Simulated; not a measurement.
Program: an electronic-structure code.

Input:

```yaml
crystal:
  lattice:
    - [9.864, 0.0, 0.0]
    - [-4.932, 8.542475, 0.0]
    - [0.0, 0.0, 11.0]
  atoms:
    - { symbol: C, position: [-0.00273769, -0.0015342, 0.09149761] }
    - { symbol: C, position: [0.1642769, 0.08216105, 0.09060213] }
    - { symbol: C, position: [-0.00272331, 0.2491689, 0.0915297] }
    - { symbol: C, position: [0.16425634, 0.33247569, 0.09069222] }
    - { symbol: C, position: [-0.0025965, 0.49907032, 0.09341168] }
    - { symbol: C, position: [0.16354514, 0.5817149, 0.09172846] }
    - { symbol: C, position: [-0.00256463, 0.74876004, 0.0934662] }
    - { symbol: C, position: [0.16353267, 0.83220507, 0.09183302] }
    - { symbol: C, position: [0.24689092, -0.00042346, 0.09004884] }
    - { symbol: C, position: [0.41425703, 0.08294085, 0.09181515] }
    - { symbol: C, position: [0.24799712, 0.24920353, 0.09144274] }
    - { symbol: C, position: [0.41353255, 0.331968, 0.09321097] }
    - { symbol: C, position: [0.24690788, 0.49773308, 0.09003486] }
    - { symbol: C, position: [0.41423747, 0.58170946, 0.09181652] }
    - { symbol: C, position: [0.24724734, 0.74880947, 0.0882991] }
    - { symbol: C, position: [0.41418731, 0.83229298, 0.07861954] }
    - { symbol: C, position: [0.49766144, -0.00075343, 0.08833889] }
    - { symbol: C, position: [0.66475158, 0.0828978, 0.09183666] }
    - { symbol: C, position: [0.49770217, 0.24902601, 0.09339308] }
    - { symbol: C, position: [0.66430788, 0.33249658, 0.09328069] }
    - { symbol: C, position: [0.49772347, 0.49908325, 0.09335232] }
    - { symbol: C, position: [0.66428671, 0.58221183, 0.09330159] }
    - { symbol: C, position: [0.49764723, 0.74880744, 0.08846202] }
    - { symbol: C, position: [0.66474942, 0.83223819, 0.09184234] }
    - { symbol: C, position: [0.74874276, -0.00043854, 0.09000135] }
    - { symbol: C, position: [0.91399117, 0.0822029, 0.09070011] }
    - { symbol: C, position: [0.74736859, 0.24903363, 0.09339788] }
    - { symbol: C, position: [0.9144882, 0.33198011, 0.09326748] }
    - { symbol: C, position: [0.74749443, 0.4989471, 0.09351971] }
    - { symbol: C, position: [0.91394702, 0.58215631, 0.09335451] }
    - { symbol: C, position: [0.7473599, 0.7487366, 0.09341691] }
    - { symbol: C, position: [0.91449661, 0.83291109, 0.09324038] }
    - { symbol: Ca, position: [0.41363069, 0.83234723, 0.30070015] }
basis:
  ecutwfc: 420.0
kpoints:
  mp_grid: { grid: [2, 2, 1] }
hamiltonian:
  xc: pbe
  dispersion: d3bj
scf:
  occupations: { method: gaussian, width: 0.05 }
  lower_state_search: "off"
  max_iter: 97
neb:
  images: 0
  f_tol: 0.05
  max_iterations: 8
  order_check: false
  final_atoms:
    - { symbol: C, position: [-0.00256464, -0.00123997, 0.0934662] }
    - { symbol: C, position: [0.16353266, 0.08220506, 0.09183302] }
    - { symbol: C, position: [-0.0027377, 0.24846579, 0.09149761] }
    - { symbol: C, position: [0.16427689, 0.33216104, 0.09060213] }
    - { symbol: C, position: [-0.00272332, 0.49916889, 0.0915297] }
    - { symbol: C, position: [0.16425633, 0.58247568, 0.09069222] }
    - { symbol: C, position: [-0.00259651, 0.74907031, 0.09341168] }
    - { symbol: C, position: [0.16354513, 0.83171489, 0.09172846] }
    - { symbol: C, position: [0.24724733, -0.00119054, 0.0882991] }
    - { symbol: C, position: [0.4141873, 0.08229297, 0.07861954] }
    - { symbol: C, position: [0.24689091, 0.24957653, 0.09004884] }
    - { symbol: C, position: [0.41425702, 0.33294084, 0.09181515] }
    - { symbol: C, position: [0.24799711, 0.49920352, 0.09144274] }
    - { symbol: C, position: [0.41353254, 0.58196799, 0.09321097] }
    - { symbol: C, position: [0.24690787, 0.74773307, 0.09003486] }
    - { symbol: C, position: [0.41423746, 0.83170945, 0.09181652] }
    - { symbol: C, position: [0.49764722, -0.00119257, 0.08846202] }
    - { symbol: C, position: [0.66474941, 0.08223818, 0.09184234] }
    - { symbol: C, position: [0.49766143, 0.24924656, 0.08833889] }
    - { symbol: C, position: [0.66475157, 0.33289779, 0.09183666] }
    - { symbol: C, position: [0.49770216, 0.499026, 0.09339308] }
    - { symbol: C, position: [0.66430787, 0.58249657, 0.09328069] }
    - { symbol: C, position: [0.49772346, 0.74908324, 0.09335232] }
    - { symbol: C, position: [0.6642867, 0.83221182, 0.09330159] }
    - { symbol: C, position: [0.74735989, -0.00126341, 0.09341691] }
    - { symbol: C, position: [0.9144966, 0.08291108, 0.09324038] }
    - { symbol: C, position: [0.74874275, 0.24956145, 0.09000135] }
    - { symbol: C, position: [0.91399116, 0.33220289, 0.09070011] }
    - { symbol: C, position: [0.74736858, 0.49903362, 0.09339788] }
    - { symbol: C, position: [0.91448819, 0.5819801, 0.09326748] }
    - { symbol: C, position: [0.74749442, 0.74894709, 0.09351971] }
    - { symbol: C, position: [0.91394701, 0.8321563, 0.09335451] }
    - { symbol: Ca, position: [0.41363068, 1.08234722, 0.30070015] }
```

Launched with:

```bash
$ dft run input.yaml --threads 2 --pin off --max-ram 5120MiB --backend cpu --events-out ev --progress --plain --runs-dir out
```

Task: What happens when this is run?

Result: The input was rejected before any iteration.

```
Error: invalid value for `neb.images`: must be ≥ 1; got 0
```

Time and hardware: the PBE-D3(BJ) path search behind this (33 atoms in its input) lasted 0.02 s of wall time on 2 threads of Intel Xeon Platinum 8375C (Ice Lake). The host was shared with other jobs. The program was a development build.
